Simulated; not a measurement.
Values are calculated unless marked as measured or tabulated.
Hs+, 107 electrons, occupied as [Rn] 5f14 6d5 7s2.

Level of theory: Dirac Kohn-Sham, PBE, spin-unpolarised, spherical densities, point nucleus; open shells are shared between the two j in proportion to 2j + 1; speed of light set to 205.554 atomic units (1.5 times the physical value, a model run) (a radial shooting solver on a logarithmic mesh with Libxc functionals).

Energy parts (Ry):
part                        energy
total                  -78860.3822
kinetic                 87531.0408
electron-nucleus      -194899.3855
Hartree                 29696.8089
exchange-correlation    -1188.8465

Orbitals (lengths in bohr, moments of r in powers of bohr; r(max) is where P^2 peaks):
orbital  occ.  eigenvalue (Ry)       <r^4>      <r>    r(max)  small-component weight
1s1/2       2        -11157.75   1.284e-07  0.01261  0.007915                7.38e-02
2s1/2       2        -2082.640  0.00001805  0.05209   0.04483                1.72e-02
2p1/2       2        -2022.615  0.00001060  0.04289   0.03321                1.73e-02
2p3/2       4        -1811.953  0.00001503  0.04788   0.03752                1.58e-02
3s1/2       2        -554.1796   0.0005844   0.1313    0.1229                6.13e-03
3p1/2       2        -525.0112   0.0004924   0.1234    0.1140                6.12e-03
3p3/2       4        -475.1617   0.0006325   0.1320    0.1224                5.67e-03
3d3/2       4        -425.1641   0.0003873   0.1133   0.09390                5.64e-03
3d5/2       6        -413.1331   0.0004195   0.1160   0.09628                5.51e-03
4s1/2       2        -153.9257     0.01042   0.2760    0.2659                2.35e-03
4p1/2       2        -139.8869     0.01031   0.2729    0.2612                2.31e-03
4p3/2       4        -125.9476     0.01282   0.2887    0.2766                2.13e-03
4d3/2       4        -101.6344     0.01229   0.2804    0.2626                2.04e-03
4d5/2       6        -98.48687     0.01313   0.2853    0.2672                1.99e-03
4f5/2       6        -65.24497     0.01099   0.2646    0.2199                1.84e-03
4f7/2       8        -64.26588     0.01134   0.2670    0.2219                1.82e-03
5s1/2       2        -37.36461      0.1548   0.5469    0.5275                8.53e-04
5p1/2       2        -31.33806      0.1752   0.5607    0.5361                8.06e-04
5p3/2       4        -27.51326      0.2193   0.5931    0.5657                7.35e-04
5d3/2       4        -17.54227      0.3024   0.6326    0.5879                6.35e-04
5d5/2       6        -16.78982      0.3248   0.6440    0.5977                6.16e-04
5f5/2       6         -4.72822      0.8437   0.7729    0.6541                4.25e-04
5f7/2       8         -4.56955      0.8841   0.7812    0.6599                4.17e-04
6s1/2       2         -6.37021       3.301    1.170     1.081                2.17e-04
6p1/2       2         -4.45381       4.883    1.277     1.155                1.81e-04
6p3/2       4         -3.77259       6.551    1.372     1.232                1.57e-04
6d3/2       2         -1.23388       27.05    1.860     1.522                8.34e-05
6d5/2       3         -1.16022       30.64    1.915     1.560                7.86e-05
7s1/2       2         -0.94012       150.5    2.995     2.630                3.17e-05

The highest occupied level is 7s1/2 at -12.791 eV. The density falls to 0.001 e/bohr^3 at r = 4.52 bohr.

The run behind this took 0.24 s (wall time) on one thread (processor not recorded).
